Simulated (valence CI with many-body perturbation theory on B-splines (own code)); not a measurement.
No LXXXIX: E2, M1 decay

Method: configuration interaction combined with many-body perturbation theory (CI+MBPT): four valence electrons over a frozen Dirac-Fock core [Ne], radial functions for each j: 11 s, 11 p, 10 d, 8 f, 5 g, 2 h, with the one-electron correlation potential Σ1, the two-electron term Σ2, the three-electron term Σ3, Breit, model QED; selected CI, second order for the rest, scaled by the run's own slope (own B-spline code, finite nucleus).

No measured spectrum was set against this ion. As an estimate, large intervals hold to a few tenths of a per cent, small ones and those within an open d or f shell to about a per cent. Among the levels kept, up to 640 cm⁻¹ of a level comes from second order outside the variational space, and about a tenth of that is noise between levels of different J, which matters for small intervals.

Lines 1 to 32 of 32 in falling wavelength, among levels below 6599.0 eV, chosen from the decays that carry over 1 % of a level's rate. Wavelengths and rates use the calculated energies. Electric multipoles are in the length gauge, E1 and E2 with the static RPA response of the core. Weak lines are less certain than strong ones. Lines between different terms over intervals too small for the method are left out, as are lines whose strength nearly cancels.

Levels are named by their leading jj configuration (3d3/2^4 stands for four electrons in 3d with j = 3/2), which in mixed levels can hold well under half, so a name can repeat and another be missing. Letters in brackets count levels of one name in rising energy.

| λ vac (nm) | Upper | Lower | Type | A (s⁻¹) | Branch % |
| --- | --- | --- | --- | --- | --- |
| 0.7252 | (3s 3p1/2 3p3/2 3d5/2) J=4 [a] | (3s 3p1/2^2 3d5/2) J=3 | M1 | 2.49e+10 | 9.1 |
| 0.7148 | (3s 3p1/2 3p3/2 3d3/2) J=0 | (3s 3p1/2^2 3d3/2) J=1 | M1 | 2.56e+10 | 6.5 |
| 0.7136 | (3s 3p1/2 3p3/2 3d3/2) J=1 [a] | (3s 3p1/2^2 3d3/2) J=1 | M1 | 2.41e+10 | 1.7 |
| 0.7111 | (3s 3p1/2 3p3/2 3d5/2) J=5 | (3s 3p1/2^2 3d5/2) J=3 | E2 | 2.44e+09 | 4.7 |
| 0.7055 | (3s^2 3p3/2 3d5/2) J=4 | (3s^2 3p1/2 3d5/2) J=3 | M1 | 2.38e+10 | 46.4 |
| 0.7055 | (3s^2 3p3/2 3d5/2) J=4 | (3s^2 3p1/2 3d5/2) J=3 | E2 | 1.05e+09 | 2.0 |
| 0.7042 | (3s 3p1/2 3p3/2 3d3/2) J=4 | (3s 3p1/2^2 3d3/2) J=2 | E2 | 2.73e+09 | 1.6 |
| 0.7038 | (3s^2 3p3/2 3d5/2) J=4 | (3s^2 3p1/2 3d5/2) J=2 | E2 | 1.93e+09 | 3.8 |
| 0.7005 | (3s^2 3p1/2 3p3/2) J=1 | (3s^2 3p1/2^2) J=0 | M1 | 3.12e+10 | 100.0 |
| 0.6973 | (3s^2 3p3/2 3d5/2) J=2 | (3s^2 3p1/2 3d5/2) J=2 | M1 | 1.85e+10 | 1.3 |
| 0.6956 | (3s^2 3p1/2 3p3/2) J=2 | (3s^2 3p1/2^2) J=0 | E2 | 2.61e+09 | 100.0 |
| 0.6952 | (3s^2 3p3/2^2) J=2 | (3s^2 3p1/2 3p3/2) J=2 | M1 | 2.38e+10 | 18.3 |
| 0.6952 | (3s^2 3p3/2^2) J=2 | (3s^2 3p1/2 3p3/2) J=2 | E2 | 4.59e+09 | 3.5 |
| 0.6904 | (3s^2 3p3/2^2) J=2 | (3s^2 3p1/2 3p3/2) J=1 | M1 | 2.39e+10 | 18.3 |
| 0.6904 | (3s^2 3p3/2^2) J=2 | (3s^2 3p1/2 3p3/2) J=1 | E2 | 2.00e+09 | 1.5 |
| 0.6835 | (3s^2 3p3/2^2) J=0 | (3s^2 3p1/2 3p3/2) J=2 | E2 | 7.00e+09 | 6.8 |
| 0.6799 | (3s^2 3p3/2 3d5/2) J=1 | (3s^2 3p1/2 3d5/2) J=2 | M1 | 2.43e+10 | 1.0 |
| 0.6788 | (3s^2 3p3/2^2) J=0 | (3s^2 3p1/2 3p3/2) J=1 | M1 | 4.96e+10 | 47.9 |
| 0.5183 | (3s 3p1/2 3p3/2 3d3/2) J=4 | (3s^2 3p1/2 3p3/2) J=2 | E2 | 7.53e+09 | 4.3 |
| 0.5136 | (3s 3p1/2^2 3d3/2) J=2 | (3s^2 3p1/2^2) J=0 | E2 | 9.59e+09 | 6.9 |
| 0.5118 | (3p1/2^2 3d3/2^2) J=2 | (3s 3p1/2^2 3d3/2) J=2 | E2 | 1.89e+10 | 4.1 |
| 0.5093 | (3p1/2^2 3d3/2^2) J=2 | (3s 3p1/2^2 3d3/2) J=1 | E2 | 8.76e+09 | 1.9 |
| 0.5034 | (3p1/2^2 3d3/2^2) J=0 | (3s 3p1/2^2 3d3/2) J=2 | E2 | 2.95e+10 | 6.6 |
| 0.4436 | (3s 3p1/2 3d5/2^2) J=4 [b] | (3s^2 3p1/2 3d5/2) J=3 | E2 | 5.20e+10 | 1.5 |
| 0.4421 | (3s 3p1/2^2 3d5/2) J=2 | (3s^2 3p1/2^2) J=0 | E2 | 3.49e+10 | 2.1 |
| 0.4416 | (3p1/2^2 3d5/2^2) J=2 | (3s 3p1/2^2 3d5/2) J=2 | E2 | 4.39e+10 | 1.3 |
| 0.4406 | (3p1/2^2 3d5/2^2) J=4 | (3s 3p1/2^2 3d5/2) J=3 | E2 | 3.55e+10 | 1.1 |
| 0.4400 | (3p1/2^2 3d3/2 3d5/2) J=4 | (3s 3p1/2^2 3d3/2) J=2 | E2 | 2.55e+10 | 1.4 |
| 0.4397 | (3s 3p1/2 3d3/2 3d5/2) J=0 | (3s^2 3p1/2 3d3/2) J=2 | E2 | 3.60e+10 | 1.0 |
| 0.4389 | (3p1/2^2 3d3/2 3d5/2) J=2 | (3s 3p1/2^2 3d3/2) J=1 | E2 | 1.88e+10 | 1.0 |
| 0.4374 | (3p1/2^2 3d3/2 3d5/2) J=1 | (3s 3p1/2^2 3d3/2) J=1 | E2 | 2.57e+10 | 1.3 |
| 0.4355 | (3p1/2^2 3d5/2^2) J=0 | (3s 3p1/2^2 3d5/2) J=2 | E2 | 5.84e+10 | 1.4 |

Timing: the run behind this took 73 s of wall time on one thread of Intel Xeon 6975P-C (Granite Rapids). The host was shared with other jobs, which can slow a run.
